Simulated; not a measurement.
The gradient vanishes at this geometry of Sb2H2 (point group C2h).

```xyz
4

Sb     0.3379     0.0000    -1.2823
Sb    -0.3379     0.0000     1.2823
H     -1.3360     0.0000    -1.7305
H      1.3360     0.0000     1.7305
```
Charge 0, spin multiplicity 1.

Q: Minimum or saddle, according to PBE/def2-TZVP with def2 ECPs, restricted as run?

A: Minimum. Modes (cm⁻¹): 221, 424, 514, 633, 1849, 1863. Spin–orbit coupling is left out, which matters for heavy atoms.
